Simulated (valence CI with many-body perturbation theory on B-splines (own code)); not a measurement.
## E1 transitions of Hs45+

Level of theory: valence CI with perturbative core correlation (CI+MBPT): three valence electrons over a frozen Dirac-Fock core [Kr] 4d10 4f14, radial functions for each j: 11 s, 11 p, 10 d, 8 f, 5 g, 2 h, with the one-electron correlation potential Σ1, the two-electron term Σ2, the three-electron term Σ3, Breit, model QED; selected CI, second order for the rest, scaled by the run's own slope (own B-spline code, finite nucleus).

The last digits are not significant, and no measured levels were compared; by estimate large intervals hold to a few tenths of a per cent, small ones and those within an open d or f shell to about a per cent. The list stops below the first excitations out of the core. The start configuration was taken from a lighter ion of the sequence.

Lines 1 to 9 of 9 in falling wavelength, among levels below 2804500 cm⁻¹, chosen from the strongest by gf and those to the six lowest levels. Wavelengths and rates use the calculated energies. Electric multipoles are in the length gauge with retardation, E1 and E2 with the static RPA response of the core. Weak lines are less certain than strong ones. Lines between different terms over intervals too small for the method are left out, as are lines whose strength nearly cancels. The highest levels of a list are the least certain.

Levels are named by their leading jj configuration (3d3/2^4 stands for four electrons in 3d with j = 3/2), which in mixed levels can hold well under half, so a name can repeat and another be missing. Letters in brackets count levels of one name in rising energy.

```
λ vac (nm)                       Upper               Lower   A (s⁻¹)  S (a.u.) with core polarisation  S without
     13.47  (5s 5p1/2 5p3/2) J=3/2 [a]  (5s^2 5p3/2) J=3/2  4.57e+09                         2.21e-02   2.57e-02
     12.48      (5s 5p1/2 5p3/2) J=5/2  (5s^2 5p3/2) J=3/2  2.59e+10                         1.49e-01   1.73e-01
     11.95          (5s 5p1/2^2) J=1/2  (5s^2 5p1/2) J=1/2  5.90e+10                         9.95e-02   1.16e-01
     11.46  (5s 5p1/2 5p3/2) J=3/2 [b]  (5s^2 5p3/2) J=3/2  3.67e+10                         1.09e-01   1.26e-01
     11.39      (5s 5p1/2 5p3/2) J=1/2  (5s^2 5p3/2) J=3/2  4.21e+10                         6.14e-02   7.14e-02
     11.26          (5s^2 5p3/2) J=3/2  (5s 5p1/2^2) J=1/2  1.14e+08                         3.22e-04   3.70e-04
     4.053  (5s 5p1/2 5p3/2) J=3/2 [a]  (5s^2 5p1/2) J=1/2  3.35e+10                         4.41e-03   5.04e-03
     3.850  (5s 5p1/2 5p3/2) J=3/2 [b]  (5s^2 5p1/2) J=1/2  2.04e+12                         2.30e-01   2.63e-01
     3.842      (5s 5p1/2 5p3/2) J=1/2  (5s^2 5p1/2) J=1/2  3.05e+12                         1.71e-01   1.96e-01
```

Time and hardware: the run behind this took 99 s of wall time on one thread of Arm Neoverse V1. The host was shared with other jobs.
